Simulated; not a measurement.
Reactions of Cl3GeH3Si (`Cl[Si](Cl)(Cl)[GeH3]`).

Isolated molecules relaxed with PBE0-D4/def2-TZVP; ΔE leaves out vibrations. CCSD(T)/CBS is the MP2 limit (def2-TZVPP, def2-QZVPP) plus CCSD(T) − MP2 in def2-TZVPP, frozen cores. This one scheme is used for every species. For Ge outer-core shells are correlated without core-valence functions, which leaves a few kJ/mol of doubt a bond. Scalar relativity is left out up to krypton. One conformer a species, not always the lowest.

Order these by ΔE at CCSD(T)/CBS, lowest first. (Best estimate.)
A. `Cl[Si](Cl)(Cl)[GeH3]` + `NC(=O)S` → `O=C(S)[NH][GeH3]` + trichlorosilane
B. `Cl[Si](Cl)(Cl)[GeH3]` + `[SH][GeH3]` → `[GeH3][S][GeH3]` + trichlorosilane
C. `Cl[Si](Cl)(Cl)[GeH3]` + `NC(O)(O)F` → `N[C](O)(F)[GeH3]` + `O[Si](Cl)(Cl)Cl`
D. `Cl[Si](Cl)(Cl)[GeH3]` + `N=C=O` → `O=C=N[Si](Cl)(Cl)Cl` + GeH₄
E. `Cl[Si](Cl)(Cl)[GeH3]` + `C1CO1` → `[GeH3][CH]1CO1` + trichlorosilane
F. `Cl[Si](Cl)(Cl)[GeH3]` + H–F → `F[Si](Cl)(Cl)Cl` + GeH₄
G. `Cl[Si](Cl)(Cl)[GeH3]` + `N[SiH2][SiH3]` → `[SiH3][SiH2][NH][GeH3]` + trichlorosilane

F (-118.3 kJ/mol), D (-73.7 kJ/mol), C (-61.5 kJ/mol), B (-33.8 kJ/mol), A (-9.3 kJ/mol), G (+7.1 kJ/mol), E (+37.0 kJ/mol).

Largest T1 diagnostic: 0.018, for `N=C=O`.

Wall-clock times of runs on species here (2 to 13 atoms): PBE0-D4/def2-TZVPP single point (18 runs), 0.15 to 7.5 s each; PBE0-D4/def2-TZVP vibrational analysis (15 runs), 1.2 s to 3.6 min each. They ran on 2 to 4 threads of various AMD EPYC, Arm Neoverse and Intel Xeon processors (where recorded). Some hosts were shared, so the times are rough. The program was a development build.
